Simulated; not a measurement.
Values are calculated unless marked as measured or tabulated.
Isoelectronic series with 73 electrons, all held in the configuration [Xe] 4f14 5d3 6s2, which need not be the ground one along the series. Code: a radial shooting solver on a logarithmic mesh with Libxc functionals. Model: scalar-relativistic Kohn-Sham, BLYP, spin-unpolarised, spherical densities, finite nucleus; Fermi nuclear charge, rms radius of each element as measured or else 0.836 A^(1/3) + 0.57 fm. Total energies (hartree) and orbital eigenvalues (eV):

Ta: E (hartree) -15603.2176; 5d -3.4534; 6s -5.3134; 4f -24.4608; 5p -39.2082
Pt5+: E (hartree) -18403.5543; 5d -73.9178; 6s -58.8131; 4f -147.9982; 5p -129.9867
Bi10+: E (hartree) -21493.7354; 5d -183.6214; 6s -141.7375; 4f -329.3996; 5p -261.0714
Ra15+: E (hartree) -24887.6871; 5d -325.6736; 6s -250.2782; 4f -559.4721; 5p -425.9426
Np20+: E (hartree) -28604.5060; 5d -498.1895; 6s -383.9119; 4f -835.2961; 5p -623.2179
Cf25+: E (hartree) -32666.2470; 5d -700.3629; 6s -543.0451; 4f -1155.433; 5p -852.5825
Lr30+: E (hartree) -37101.5176; 5d -931.8143; 6s -728.6643; 4f -1519.034; 5p -1114.164
Hs35+: E (hartree) -41947.6799; 5d -1192.377; 6s -942.2892; 4f -1925.536; 5p -1408.338
Og45+: E (hartree) -53063.0004; 5d -1800.771; 6s -1462.243; 4f -2865.750; 5p -2096.822

5d drops below 6s between Ta and Pt5+. 4f drops below 5p between Ta and Pt5+.

Timing: 9 timed runs behind this needed 0.19 to 0.21 s of wall time each (median 0.2 s), on one thread (processor not recorded).
